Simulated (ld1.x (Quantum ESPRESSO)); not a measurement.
## chromium: RRKJ pseudisation with LDA (PZ), fully relativistic reference atom.

ld1.x (Quantum ESPRESSO) 7.5 was run on this input:

```
&input
   title='Cr', zed=24., rel=2, dft='PZ', iswitch=3,
   config='[Ar] 3d6 4s0 4p0 4f-2', rel_dist='average',
   nld=7, rlderiv=1.60, eminld=-7.0, emaxld=5.0, deld=0.02
 /
 &inputp
   pseudotype=2, tm=.false., rho0=0.02, lloc=1,
   nlcc=.false.,
   file_pseudopw='Cr.UPF', file_wfcaegen='ae.wfc', file_wfcncgen='nc.wfc', file_beta='beta', file_chi='chi'
 /
4
3S  1  0   2.00   0.00  1.35  1.35  0.0
3D  3  2   6.00   0.00  1.05  1.05  0.0
4F  4  3  -2.00   0.15  1.15  1.15  0.0
3P  2  1   6.00   0.00  1.45  1.45  0.0
 &test
   configts(1)='3s2 3p6 3d6 4s0 4p0'
 /
```

Command:

```bash
ld1.x < Cr.in > Cr.out
```

Resulting log (shortened: banner, matrices, multipoles, cross overlaps and the repeated all-electron block are left out):

```
Program LD1 v.7.5
     --------------------------- All-electron run ----------------------------

     Cr
     dirac relativistic calculation

     atomic number is 24.00
     dft =PZ   lsd =0 sic =0 latt =0  beta=0.20 tr2=1.0E-14
     Exchange-correlation= PZ
                           (   1   1   0   0   0   0   0)
     mesh =1183 r(mesh) =  99.18097 a.u. xmin = -7.00 dx = 0.01250
     1 Ry =  13.60569312 eV, c = 137.03599908

     n l j   nl                  e(Ry)          e(Ha)          e(eV)
     Spin orbit split results
     1 0 0.5 1S 1( 2.00)      -430.9622      -215.4811     -5863.5394
     2 0 0.5 2S 1( 2.00)       -48.7197       -24.3599      -662.8657
     2 1 0.5 2P 1( 2.00)       -41.4170       -20.7085      -563.5071
     2 1 1.5 2P 1( 4.00)       -40.7828       -20.3914      -554.8780
     3 0 0.5 3S 1( 2.00)        -5.2398        -2.6199       -71.2918
     3 1 0.5 3P 1( 2.00)        -3.2226        -1.6113       -43.8461
     3 1 1.5 3P 1( 4.00)        -3.1479        -1.5740       -42.8295
     3 2 1.5 3D 1( 2.40)        -0.1141        -0.0570        -1.5520
     3 2 2.5 3D 1( 3.60)        -0.1091        -0.0545        -1.4843
     4 0 0.5 4S 1( 0.00)        -0.2752        -0.1376        -3.7448
     4 1 0.5 4P 1( 0.00)        -0.0699        -0.0350        -0.9511
     4 1 1.5 4P 1( 0.00)        -0.0683        -0.0342        -0.9295
     Averaged results
     1 0     1S 1( 2.00)      -430.9622      -215.4811     -5863.5394
     2 0     2S 1( 2.00)       -48.7197       -24.3599      -662.8657
     2 1     2P 1( 6.00)       -40.9942       -20.4971      -557.7544
     3 0     3S 1( 2.00)        -5.2398        -2.6199       -71.2918
     3 1     3P 1( 6.00)        -3.1728        -1.5864       -43.1684
     3 2     3D 1( 6.00)        -0.1111        -0.0555        -1.5114
     4 0     4S 1( 0.00)        -0.2752        -0.1376        -3.7448
     4 1     4P 1( 0.00)        -0.0688        -0.0344        -0.9367

     final scf error:  7.1E-15 reached in  33 iterations

     Etot =   -2096.858989 Ry,   -1048.429495 Ha,  -28529.219927 eV

     Ekin =    2120.369226 Ry,    1060.184613 Ha,   28849.092999 eV
     Encl =   -5015.470599 Ry,   -2507.735300 Ha,  -68238.953842 eV
     Eh   =     891.518125 Ry,     445.759062 Ha,   12129.722019 eV
     Exc  =     -93.275741 Ry,     -46.637870 Ha,   -1269.081102 eV

     normalization and overlap integrals

     s(1S/1S) =  1.000000  <r> =   0.0637  <r2> =    0.0055  r(max) =   0.0417
     s(2S/2S) =  1.000000  <r> =   0.2937  <r2> =    0.1020  r(max) =   0.2428
     s(2P/2P) =  1.000000  <r> =   0.2582  <r2> =    0.0822  r(max) =   0.1963
     s(2P/2P) =  1.000000  <r> =   0.2611  <r2> =    0.0839  r(max) =   0.1988
     s(3S/3S) =  1.000000  <r> =   0.9062  <r2> =    0.9509  r(max) =   0.7764
     s(3P/3P) =  1.000000  <r> =   0.9662  <r2> =    1.1072  r(max) =   0.7961
     s(3P/3P) =  1.000000  <r> =   0.9758  <r2> =    1.1295  r(max) =   0.7961
     s(3D/3D) =  1.000000  <r> =   1.7596  <r2> =    4.8328  r(max) =   0.8474
     s(3D/3D) =  1.000000  <r> =   1.7830  <r2> =    4.9843  r(max) =   0.8474
     s(4S/4S) =  1.000000  <r> =   3.5502  <r2> =   14.7772  r(max) =   2.8135
     s(4P/4P) =  1.000000  <r> =   5.5295  <r2> =   36.9621  r(max) =   4.1452
     s(4P/4P) =  1.000000  <r> =   5.5864  <r2> =   37.7145  r(max) =   4.1973

     ------------------------ End of All-electron run ------------------------

     --------------------- Generating NC pseudopotential ---------------------

      Generating local pot.: lloc=1, j= 0.50, matching radius rcloc =   1.4500

      Generating local pot.: lloc=1, j= 1.50, matching radius rcloc =   1.4500

     Fully relativistic calculation: |psi|^2

     Wfc 3S LC norm =  0.99972100 SC norm =  0.00027694 missing  0.00000206

     Wfc 3D LC norm =  0.99988889 SC norm =  0.00011031 missing  0.00000080

     Wfc 3D LC norm =  0.99989034 SC norm =  0.00009703 missing  0.00001263

      Wfc   3S  rcut= 1.346  Estimated cut-off energy=       29.02 Ry
      Using 4 Bessel functions for this wfc, rho(0) = 0.020
      This function has    0 nodes for 0 < r <    1.346

      Wfc   3D  rcut= 1.048  Estimated cut-off energy=      210.04 Ry
      This function has    0 nodes for 0 < r <    1.048

      Wfc   3D  rcut= 1.048  Estimated cut-off energy=      210.02 Ry
      This function has    0 nodes for 0 < r <    1.048

      Wfc   4F  rcut= 1.158  Estimated cut-off energy=      208.17 Ry
      This function has    0 nodes for 0 < r <    1.158

      Wfc   4F  rcut= 1.158  Estimated cut-off energy=      208.16 Ry
      This function has    0 nodes for 0 < r <    1.158

     ------------------- End of pseudopotential generation -------------------

     Computing logarithmic derivative in   1.59315
     Computing logarithmic derivative in   1.59315
     Computing the partial wave expansion
     R is outside the sphere for l=    0 j= 0.50
       no projector for channel:   1
       no projector for channel:   1
     R is outside the sphere for l=    2 j= 1.50
     R is outside the sphere for l=    2 j= 2.50
     R is outside the sphere for l=    3 j= 2.50
     R is outside the sphere for l=    3 j= 3.50

     ---------------------- Testing the pseudopotential ----------------------

     Cr
     dirac relativistic calculation

     atomic number is 24.00   valence charge is 14.00
     dft =PZ   lsd =0 sic =0 latt =0  beta=0.20 tr2=1.0E-14
     mesh =1183 r(mesh) =  99.18097 xmin = -7.00 dx = 0.01250

     n l  j  nl             e AE (Ry)       e PS (Ry)    De AE-PS (Ry)
     1 0 0.5 3S   1( 2.00)       -5.23985       -5.23984       -0.00000
     2 1 0.5 3P   1( 2.00)       -3.22263       -3.17261       -0.05002  !
     2 1 1.5 3P   1( 4.00)       -3.14791       -3.17261        0.02470  !
     3 2 1.5 3D   1( 2.40)       -0.11407       -0.11406       -0.00001
     3 2 2.5 3D   1( 3.60)       -0.10910       -0.10910        0.00001
     2 0 0.5 4S   1( 0.00)       -0.27524       -0.27681        0.00157
     3 1 0.5 4P   1( 0.00)       -0.06991       -0.06934       -0.00057
     3 1 1.5 4P   1( 0.00)       -0.06832       -0.06934        0.00102

     eps = 7.7E-16  iter = 16

     Etot =   -2096.858989 Ry,   -1048.429495 Ha,  -28529.219927 eV
     Etotps =  -172.516099 Ry,     -86.258049 Ha,   -2347.201099 eV

     Ekin =      88.268349 Ry,      44.134175 Ha,    1200.952075 eV
     Encl =    -380.234776 Ry,    -190.117388 Ha,   -5173.357675 eV
     Ehrt =     148.465296 Ry,      74.232648 Ha,    2019.973261 eV
     Ecxc =     -19.535848 Ry,      -9.767924 Ha,    -265.798746 eV
     Epseu=      -9.479121 Ry,      -4.739561 Ha,    -128.970014 eV

     ---------------------- End of pseudopotential test ----------------------
```

Generation and configuration tests took about 2 s on one core of a shared server CPU.
